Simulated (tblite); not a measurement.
C9H13P.
Numbering: `[CH3:1][c:2]1[cH:3][cH:4][cH:5][p:6][c:7]1[CH:8]([CH3:9])[CH3:10]` (hydrogens: H11, H12, H13 on C1; H14 on C3; H15 on C4; H16 on C5; H17 on C8; H18, H19, H20 on C9; H21, H22, H23 on C10)

Computed with GFN2-xTB (tblite), gas phase: L-BFGS steps from a force-field or distance-geometry start until the largest atomic force falls under 0.01 eV/Å.

Step 53: E = -772.6536 eV
```
atom  x, y, z in Å  |  force x, y, z in eV/Å
C1     -1.0934    1.9279   -0.5675    0.032  -0.024  -0.009
C2     -1.1408    0.4857   -0.1326    0.040  -0.007  -0.029
C3     -2.3981   -0.1156   -0.1580   -0.010   0.009   0.007
C4     -2.6372   -1.4411    0.1438   -0.033  -0.044  -0.017
C5     -1.6445   -2.3099    0.5396   -0.019   0.005   0.018
P6      0.0160   -1.8886    0.7291    0.009   0.035  -0.039
C7      0.0074   -0.2030    0.2467   -0.007   0.002  -0.021
C8      1.3842    0.4281    0.1508   -0.071   0.034  -0.017
C9      2.0190   -0.0452   -1.1615   -0.014   0.031   0.020
C10     2.2679    0.0545    1.3380    0.017   0.038   0.048
H11    -0.3747    2.0739   -1.3710    0.040   0.004   0.005
H12    -0.8220    2.5816    0.2612    0.028  -0.025   0.002
H13    -2.0723    2.2316   -0.9347    0.052   0.040   0.035
H14    -3.2368    0.5005   -0.4558   -0.011  -0.066   0.007
H15    -3.6461   -1.8180    0.0467   -0.062   0.003   0.034
H16    -1.8960   -3.3399    0.7556   -0.057  -0.033   0.013
H17     1.2912    1.5174    0.1299    0.023  -0.004  -0.030
H18     2.0212   -1.1356   -1.1893    0.070   0.055  -0.012
H19     3.0424    0.3162   -1.2519   -0.046  -0.016   0.010
H20     1.4463    0.3181   -2.0135    0.013  -0.036  -0.001
H21     3.2833    0.4194    1.1895   -0.045   0.018  -0.008
H22     2.3040   -1.0261    1.4626    0.061   0.018  -0.018
H23     1.8746    0.4951    2.2528   -0.010  -0.037   0.003
```

Step 54: E = -772.6558 eV
```
atom  x, y, z in Å  |  force x, y, z in eV/Å
C1     -1.0950    1.9274   -0.5671    0.033  -0.003  -0.009
C2     -1.1398    0.4850   -0.1351    0.034  -0.015  -0.056
C3     -2.3977   -0.1147   -0.1608   -0.004  -0.007   0.007
C4     -2.6379   -1.4395    0.1432   -0.040  -0.037   0.010
C5     -1.6463   -2.3074    0.5446   -0.023  -0.005   0.005
P6      0.0157   -1.8888    0.7293   -0.006   0.032  -0.046
C7      0.0079   -0.2050    0.2415    0.006   0.010  -0.013
C8      1.3841    0.4263    0.1460   -0.041   0.036   0.039
C9      2.0249   -0.0456   -1.1623   -0.033   0.038   0.022
C10     2.2654    0.0510    1.3351    0.026   0.045   0.065
H11    -0.3817    2.0828   -1.3733    0.053  -0.021   0.001
H12    -0.8216    2.5774    0.2630    0.031  -0.004   0.019
H13    -2.0763    2.2294   -0.9279    0.040   0.054   0.031
H14    -3.2346    0.5028   -0.4602   -0.020  -0.073   0.009
H15    -3.6487   -1.8132    0.0511   -0.052  -0.007   0.026
H16    -1.8995   -3.3362    0.7650   -0.056  -0.025   0.012
H17     1.2935    1.5155    0.1265    0.005   0.008  -0.031
H18     2.0373   -1.1357   -1.1813    0.090   0.047  -0.032
H19     3.0421    0.3313   -1.2542   -0.025  -0.041   0.013
H20     1.4488    0.3068   -2.0153   -0.008  -0.033  -0.028
H21     3.2780    0.4277    1.1986   -0.038   0.016  -0.031
H22     2.3123   -1.0300    1.4519    0.057   0.016  -0.026
H23     1.8648    0.4794    2.2521   -0.031  -0.030   0.011
```

Step 55: E = -772.6583 eV
```
atom  x, y, z in Å  |  force x, y, z in eV/Å
C1     -1.0966    1.9277   -0.5669    0.029   0.020  -0.004
C2     -1.1388    0.4847   -0.1386    0.010  -0.018  -0.078
C3     -2.3971   -0.1144   -0.1633    0.001  -0.028  -0.002
C4     -2.6391   -1.4387    0.1425   -0.040  -0.014   0.045
C5     -1.6486   -2.3048    0.5511   -0.027  -0.019  -0.014
P6      0.0153   -1.8878    0.7290   -0.028   0.013  -0.045
C7      0.0085   -0.2061    0.2352    0.015   0.015  -0.001
C8      1.3836    0.4257    0.1413    0.008   0.028   0.083
C9      2.0312   -0.0455   -1.1625   -0.032   0.031   0.018
C10     2.2622    0.0473    1.3323    0.017   0.026   0.067
H11    -0.3891    2.0934   -1.3761    0.060  -0.049   0.002
H12    -0.8213    2.5739    0.2649    0.040   0.008   0.034
H13    -2.0807    2.2290   -0.9193    0.026   0.062   0.018
H14    -3.2331    0.5028   -0.4645   -0.032  -0.065   0.008
H15    -3.6523   -1.8082    0.0557   -0.031  -0.015   0.019
H16    -1.9042   -3.3324    0.7771   -0.044  -0.007   0.011
H17     1.2977    1.5147    0.1216   -0.023   0.023  -0.023
H18     2.0589   -1.1347   -1.1719    0.095   0.026  -0.045
H19     3.0415    0.3471   -1.2565    0.002  -0.047   0.016
H20     1.4524    0.2920   -2.0187   -0.034  -0.023  -0.050
H21     3.2708    0.4369    1.2084   -0.016   0.025  -0.047
H22     2.3219   -1.0348    1.4371    0.051   0.028  -0.030
H23     1.8524    0.4590    2.2524   -0.047  -0.019   0.019
```

Question: Estimate the geometry and energy of step 56. (The exact step hangs on the optimiser's Hessian estimate; all steps are aligned on step 55, rigid shifts and turns removed.)

Answer: E = -772.6611 eV, largest force 0.108 eV/Å
```
atom  x, y, z in Å  |  force x, y, z in eV/Å
C1     -1.0980    1.9291   -0.5668    0.021   0.038   0.005
C2     -1.1385    0.4847   -0.1438   -0.019  -0.019  -0.084
C3     -2.3969   -0.1149   -0.1659    0.006  -0.041  -0.020
C4     -2.6412   -1.4386    0.1425   -0.033   0.016   0.076
C5     -1.6515   -2.3023    0.5584   -0.029  -0.033  -0.034
P6      0.0143   -1.8858    0.7272   -0.047  -0.018  -0.036
C7      0.0087   -0.2062    0.2281    0.016   0.017   0.011
C8      1.3830    0.4255    0.1374    0.054   0.012   0.093
C9      2.0375   -0.0450   -1.1624   -0.026   0.015  -0.001
C10     2.2589    0.0431    1.3304    0.011   0.013   0.042
H11    -0.3959    2.1041   -1.3790    0.061  -0.072   0.008
H12    -0.8202    2.5709    0.2674    0.050   0.010   0.041
H13    -2.0846    2.2316   -0.9098    0.013   0.065   0.003
H14    -3.2332    0.5003   -0.4688   -0.041  -0.045   0.004
H15    -3.6569   -1.8040    0.0609   -0.005  -0.021   0.015
H16    -1.9098   -3.3285    0.7912   -0.026   0.010   0.007
H17     1.3033    1.5144    0.1154   -0.056   0.035  -0.004
H18     2.0849   -1.1330   -1.1624    0.083   0.006  -0.049
H19     3.0406    0.3632   -1.2580    0.031  -0.038   0.014
H20     1.4564    0.2748   -2.0235   -0.049  -0.015  -0.044
H21     3.2626    0.4475    1.2184   -0.004   0.034  -0.048
H22     2.3341   -1.0398    1.4202    0.040   0.042  -0.029
H23     1.8375    0.4356    2.2530   -0.053  -0.010   0.030
```

The energy changes by -0.0028 eV. The first-order estimate −F·Δx gives -0.0037 eV and the mean of the old and new forces, exact on a quadratic surface, -0.0028 eV. The step makes an angle of 78° with the force vector and moves no atom by more than 0.028 Å.

The cost below is that of the whole relaxation. Hardware: one thread, Arm Neoverse V2 (aarch64), shared host with 192 logical CPUs at a one-minute load of 50. Cost: 0.84 s of wall time.
